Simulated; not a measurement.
Saddle point of CH7F2Ga, closed shell (CH₅Ga ([CH3][GaH2]) + HF + HF → GaH₂F ([F][GaH2]) + CH₄ + HF; bonds formed: Ga1–F6, C2–H7, H5–F8; bonds broken: Ga1–C2, H5–F6, H7–F8), PBE0-D4/def2-TZVP structure:

Ga1  (-1.180, -0.048, -0.370)
C2  (0.895, 0.179, -0.783)
H3  (-1.646, -1.264, -1.223)
H4  (-1.858, 1.332, -0.117)
H5  (-0.247, -0.446, 1.831)
F6  (-1.165, -0.832, 1.505)
H7  (0.788, 0.211, 0.644)
F8  (0.866, 0.125, 1.773)
H9  (0.511, 0.659, -1.695)
H10  (1.332, -0.778, -1.065)
H11  (1.705, 0.862, -0.499)
(Å)

Energies are electronic, without zero-point energy. Barriers and step energies count from the start structure reached by relaxing down the imaginary mode; all methods use the PBE0-D4 structures, on which another method's saddle can fall below an end. Basis: def2-TZVPP, with def2-QZVPP for the basis limit; cores frozen in the correlated methods. Filled d shells of the heavier atoms are correlated. The def2 sets are not built for correlating such inner shells, so the correlated values are less sure here. B3LYP uses VWN-RPA correlation. Extrapolation: Hartree–Fock as exp(−7.88 √X), correlation as X^−2.97.

```csv
method,barrier (eV),step energy (eV)
SPW92,-0.187,-0.756
PBE-D4,0.122,-0.997
BLYP-D4,0.238,-1.148
r2SCAN-D4,0.156,-1.052
B97M-V,0.405,-1.115
PBE0-D4,?,-0.995
B3LYP-D4,0.335,-1.129
r2SCAN0-D4,0.281,-1.034
BHLYP-D4,0.503,-1.149
CAM-B3LYP-D4,0.323,-1.101
wB97X-V,?,-1.081
wB97M-V,?,-1.030
B2PLYP,0.379,-1.113
PBE-QIDH,0.364,-1.003
RPA on PBE,0.406,-1.022
HF,0.933,-1.325
MP2,0.376,-1.010
CCSD,0.523,-1.051
CCSD(T),0.434,-1.015
```

(1) Fill in the withheld barriers. (To be estimated.)

The T1 diagnostic stays at or below 0.013. The end structure is not quite a true minimum (one mode of 26i cm⁻¹).

## Answers

(1) The calculation gives: PBE0-D4 0.268; wB97M-V 0.381; wB97X-V 0.363 eV. Each is the energy of the saddle less that of the start structure, by the same method.

For comparison, the barrier by CCSD(T) at an estimated basis limit (MP2 extrapolated from triple and quadruple zeta, plus CCSD(T) − MP2 in triple zeta) is 0.466 eV.

Labels in which every atom is bracketed show which atoms are joined, not bond orders.

For scale, one of the runs: CCSD(T)/def2-TZVPP, 239 basis functions, launched by `dft run in.yaml --threads 8 --pin off --events-out ev --progress --plain --max-ram 19148MiB`. Time: 94 s of wall clock on 8 CPU threads of an Arm Neoverse V2; the host was shared. Peak host memory: 4.9 GiB.
